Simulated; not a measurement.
Initial-state core-level shifts of the californium ion Cf+ when its valence configuration changes from [Rn] 5f10 7s1. All-electron calculation, scalar-relativistic Kohn-Sham, PBE, spin-polarised, spherical densities, point nucleus; open shells are filled with parallel spins first (spin-orbit coupling, left out, can overturn this in heavy ions). Program: a radial shooting solver on a logarithmic mesh with Libxc functionals. Shifts are changes of the shell-averaged eigenvalues in eV (positive: less bound).

valence,3s,3d,5p,6s
5f9 7s2,-6.883,-6.876,-6.689,-5.130
5f10 7p1,-1.639,-1.639,-1.654,-1.721
5f8 7s2 7p1,-16.176,-16.161,-15.619,-12.042
5f6 7s2 7p3,-36.707,-36.670,-34.830,-25.958
5f5.5 6d0.5 7s2 7p3,-40.438,-40.389,-38.148,-27.818
5f9.5 6d0.5 7s1,-2.669,-2.663,-2.577,-1.785
5f6 6d1 7s1 7p3,-34.396,-34.348,-32.578,-23.770
5f9 6d1 7s1,-5.429,-5.416,-5.213,-3.532
5f9 6d2,-4.217,-4.199,-3.984,-2.211

Run times: 10 timed runs behind this needed 0.28 to 0.34 s of wall time each (median 0.32 s), on one thread (processor not recorded).
